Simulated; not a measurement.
Successive ionisation energies (eV) of one element, from differences of total energies of ions in their ground configurations, starting at charge 66: 7479.9, 7646.2, 8088.2, 8231.8, 8375.8, 8520.0, 8664.3, 8808.1, 9099.1, 9226.0, 21444, 21828, 22213, 22599, 22984, 23368, 23902, 24196, 99199, 100399. Method: non-relativistic Kohn-Sham, LDA (Slater exchange, Perdew-Wang correlation), spin-unpolarised, spherical densities, point nucleus; relativity is left out, which matters for an element this heavy; computed with a radial shooting solver on a logarithmic mesh with Libxc functionals. Which element is it?

Answer. Radon (Z = 86). The first species listed is Rn66+ in [Ar] 3d2, the last Rn85+ in 1s1.

Timing: 20 timed runs behind this took 0.01 to 0.05 s of wall time each (median 0.03 s), on one thread (processor not recorded).
